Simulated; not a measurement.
Ideal-gas functions of C2H4SSi (`C#C[SiH2]S`) at 500 K and 1 bar, from a frequency run at PBE0-D4/def2-TZVP.

Molar mass 88.21 g/mol, point group Cs (symmetry number 1), electronic degeneracy 1, moments of inertia 48.919, 209.03, 252.062 u Å². Harmonic wavenumbers (cm⁻¹, unscaled): 113, 146, 227, 312, 515, 596, 646, 695, 731, 739, 742, 860, 961, 2167, 2235, 2235, 2704, 3465.

Use S(trans) = R[1.5 ln M + 2.5 ln T − 1.1517]; rotational temperatures θ = 24.2544 K / I; S(rot) = R[ln(√π/σ · √(T³/θAθBθC)) + 1.5]; for each mode x = 1.438777 ν̃/T, S = R[x/(eˣ − 1) − ln(1 − e⁻ˣ)] and H = RT x/(eˣ − 1); 1 cm⁻¹ = 0.0119627 kJ/mol; R = 8.31446 J/(mol·K).

Q: By hand: the entropy, in J/(mol·K).

A: Translation 175.5. Rotation: θ = 0.4958, 0.116, 0.0962 K, giving 116.3. Vibration, mode by mode: 17.69, 15.59, 12.00, 9.48, 5.77, 4.78, 4.26, 3.81, 3.51, 3.45, 3.43, 2.62, 2.09, 0.12, 0.10, 0.10, 0.03, 0.00, in all 88.8. Electronic 0.0. Sum 380.6 J/(mol·K).

Q: By hand: H − E and G − E in kJ/mol, counted from the electronic energy.

A: Zero-point energy ½ × 20089 × 0.0119627 = 120.2; thermal vibration 24.0; translation, rotation and pV give 4 RT = 16.6. H − E = 160.8 kJ/mol, and G − E = 160.8 − 500 × 380.6/1000 = -29.5 kJ/mol.

Vibration gives 23 % of the entropy, 33.3 J/(mol·K) of it from the modes under 150 cm⁻¹: soft modes count most, and the harmonic formula is weakest for them. The sum counts one conformer and one mirror image; others add a mixing term.

Wall times of runs on this molecule (8 atoms): PBE0-D4/def2-TZVP relaxation, 22 s; PBE0-D4/def2-TZVP vibrational analysis, 2 min. They ran on 2 threads of Arm Neoverse V1. The hosts were shared, and the program was a development build.
